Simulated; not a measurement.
`N=CC(F)F` and `FC(F)[SiH2][SiH3]` differ in one atom or group.

PBE0-D4/def2-TZVP geometries, multiplicity 1. Each molecule was computed in one conformer, which needn't be the lowest.

```csv
property,`N=CC(F)F`
size of the dipole moment (PBE/def2-TZVPP) / D,1.72
LUMO energy (PBE/def2-TZVPP) / eV,-2.27
HOMO energy (PBE0/def2-TZVPP) / eV,-8.44
LUMO energy (ωB97M-V/def2-TZVPP) / eV,1.22
HOMO–LUMO gap (ωB97M-V/def2-TZVPP) / eV,12.08
HOMO–LUMO gap (PBE/def2-TZVPP) / eV,4.57
```

(1) Give the same properties after the change, and the shifts. (An estimate is asked.)

## Answers

(1) The program gave:
```csv
property,`FC(F)[SiH2][SiH3]`,shift
size of the dipole moment (PBE/def2-TZVPP) / D,1.47,-0.25
LUMO energy (PBE/def2-TZVPP) / eV,-1.06,1.21
HOMO energy (PBE0/def2-TZVPP) / eV,-8.40,0.04
LUMO energy (ωB97M-V/def2-TZVPP) / eV,1.50,0.28
HOMO–LUMO gap (ωB97M-V/def2-TZVPP) / eV,12.01,-0.07
HOMO–LUMO gap (PBE/def2-TZVPP) / eV,5.96,1.39
```

Dipoles are sizes alone; their direction can turn.

Positive LUMOs are unbound, so they and the gaps depend on the basis.

Wall times of runs on species here (8 to 11 atoms): PBE0-D4/def2-TZVPP single point (2 runs), 2.6 to 3.4 s each on 2 to 4 threads; PBE0-D4/def2-TZVP vibrational analysis, 95 s on 2 threads. They ran on Arm Neoverse V1 or Arm Neoverse V2. The hosts were shared, and the program was a development build.
